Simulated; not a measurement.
The numbers below are computed, except where a source is named.
W I, configuration [Xe] 4f14 5d4 6s2. Code: a radial shooting solver on a logarithmic mesh with Libxc functionals. Model: Dirac Kohn-Sham, B86b exchange with PBE correlation, spin-unpolarised, spherical densities, finite nucleus; open shells fill j = l - 1/2 first; Fermi nuclear charge, rms radius 5.3658 fm.

Unscreened Slater integrals over Kohn-Sham orbitals (cm^-1). Large and small components are both included. Empty in this configuration: 5d5/2.

\begin{tabular}{lr}
integral & value \\ \hline
F0(5d3/2,5d3/2) & 98538 \\
F2(5d3/2,5d3/2) & 48869 \\
F0(5d3/2,6s1/2) & 72344 \\
G2(5d3/2,6s1/2) & 20989 \\
F0(5d3/2,4f7/2) & 131420 \\
F2(5d3/2,4f7/2) & 28432 \\
G3(5d3/2,4f7/2) & 9439.5 \\
G5(5d3/2,4f7/2) & 7290.9 \\
F0(5d3/2,4f5/2) & 131600 \\
F2(5d3/2,4f5/2) & 27980 \\
G1(5d3/2,4f5/2) & 10665 \\
G3(5d3/2,4f5/2) & 9131.1 \\
F0(5d3/2,5d5/2) & 96160 \\
F2(5d3/2,5d5/2) & 47495 \\
G2(5d3/2,5d5/2) & 47443 \\
G4(5d3/2,5d5/2) & 30583 \\
F0(6s1/2,6s1/2) & 62069 \\
F0(6s1/2,4f7/2) & 81982 \\
G3(6s1/2,4f7/2) & 2150.1 \\
F0(6s1/2,4f5/2) & 82039 \\
G3(6s1/2,4f5/2) & 2106.9 \\
F0(6s1/2,5d5/2) & 71466 \\
G2(6s1/2,5d5/2) & 22345 \\
F0(4f7/2,4f7/2) & 330920 \\
F2(4f7/2,4f7/2) & 159550 \\
F4(4f7/2,4f7/2) & 100570 \\
F6(4f7/2,4f7/2) & 72490 \\
F0(4f7/2,4f5/2) & 333460 \\
F2(4f7/2,4f5/2) & 160820 \\
F4(4f7/2,4f5/2) & 101380 \\
G2(4f7/2,4f5/2) & 160200 \\
G4(4f7/2,4f5/2) & 101010 \\
G6(4f7/2,4f5/2) & 72817 \\
F0(4f7/2,5d5/2) & 126120 \\
F2(4f7/2,5d5/2) & 26089 \\
F4(4f7/2,5d5/2) & 11868 \\
G1(4f7/2,5d5/2) & 9829.6 \\
G3(4f7/2,5d5/2) & 8417.3 \\
G5(4f7/2,5d5/2) & 6519.9 \\
F0(4f5/2,4f5/2) & 336060 \\
F2(4f5/2,4f5/2) & 162140 \\
F4(4f5/2,4f5/2) & 102240 \\
F0(4f5/2,5d5/2) & 126280 \\
F2(4f5/2,5d5/2) & 25664 \\
F4(4f5/2,5d5/2) & 11591 \\
G1(4f5/2,5d5/2) & 9384.9 \\
G3(4f5/2,5d5/2) & 8121.1 \\
G5(4f5/2,5d5/2) & 6309.0 \\
F0(5d5/2,5d5/2) & 93932 \\
F2(5d5/2,5d5/2) & 46303 \\
F4(5d5/2,5d5/2) & 29800 \\
\end{tabular}

Run time: the calculation behind this needed 0.24 s of wall time on one thread (processor not recorded).
